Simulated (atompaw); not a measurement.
**Which change was made? (Am, PAW (atompaw))**

- Element: Am (Z = 95)
- Generator: atompaw 4.2.0.5
- Type: PAW
- Functional: PBE
- Relativity: scalar-relativistic
- Frozen core: [Xe] 4f14 5d10 5f7
- Valence charge: 10
- Reference configuration: 6s2 6p6 6d0 7s2 7p0
- Partial waves: 6s (bound): rc 1.50 bohr; 7s (bound): rc 3.00 bohr; 6p (bound): rc 2.85 bohr; 7p (bound, empty): rc 3.00 bohr; 6d (bound, empty): rc 3.00 bohr; 6d channel at 1.4 Ry: rc 3.00 bohr
- Local potential: troulliermartins scheme with l = 3 at -0.5 Ry, radius 2.85 bohr
- Core correction: smooth core density matched at 2.10 bohr
- Augmentation charge: sinc compensation charge, radius 2.60 bohr; PAW radius 3.00 bohr; waves and projectors: custom polynom2 7 10 vanderbiltortho

Cutoffs, loose and tight: the cutoffs (Ry, on a coarse ladder) from which the occupation-weighted sum of valence levels, in a spherical-Bessel basis at the reference potential, stays within 10 and 1 mRy of its value at 400 Ry. They see the waves, projectors and local potential, not the compensation charge or the core.

The base gives: outcome: generated; cutoff, loose: 25 Ry; cutoff, tight: 50 Ry; bound ghosts: s, p, f.

Q: After one change the result is: outcome: generated, no UPF (negative core plus compensation charge); cutoff, loose: 55 Ry; cutoff, tight: 70 Ry; bound ghosts: f. Which change was it?
A. augmentation sinc compensation charge, radius 2.60 bohr; PAW radius 3.00 bohr; waves and projectors: custom rrkj vanderbiltortho
B. waves 6s (bound); 7s (bound); 6p (bound); 7p (bound); 6d (bound); 6d channel at 1.4 Ry; augmentation sinc compensation charge, radius 2.60 bohr; PAW radius 3.00 bohr; waves and projectors: bloechl
C. wave 6p (bound): rc 2.85 bohr becomes 6p (bound): rc 1.86 bohr
D. all radii scaled by about 1.25 (s 1.88, p 3.58, d 3.76 bohr); local potential troulliermartins scheme with l = 3 at -0.5 Ry, radius 3.58 bohr; augmentation sinc compensation charge, radius 3.26 bohr; PAW radius 3.76 bohr; waves and projectors: custom polynom2 7 10 vanderbiltortho; core correction smooth core density matched at 2.64 bohr

A: B. The others give: all radii scaled by about 1.25 (s 1.88, p 3.58, d 3.76 bohr); local potential troulliermartins scheme with l = 3 at -0.5 Ry, radius 3.58 bohr; augmentation sinc compensation charge, radius 3.26 bohr; PAW radius 3.76 bohr; waves and projectors: custom polynom2 7 10 vanderbiltortho; core correction smooth core density matched at 2.64 bohr → outcome: generated; cutoff, loose: 12 Ry; cutoff, tight: 21 Ry; bound ghosts: p | wave 6p (bound): rc 2.85 bohr becomes 6p (bound): rc 1.86 bohr → outcome: generated; cutoff, loose: 21 Ry; cutoff, tight: 30 Ry; bound ghosts: s, f | augmentation sinc compensation charge, radius 2.60 bohr; PAW radius 3.00 bohr; waves and projectors: custom rrkj vanderbiltortho → outcome: failed: atompaw: The overlap operator has at least one negative eigenvalue!.

Cost: 5 timed runs behind this (1 unconverged or failed) lasted 31 to 59 s of wall time each (median 46 s), on one thread (processor not recorded).
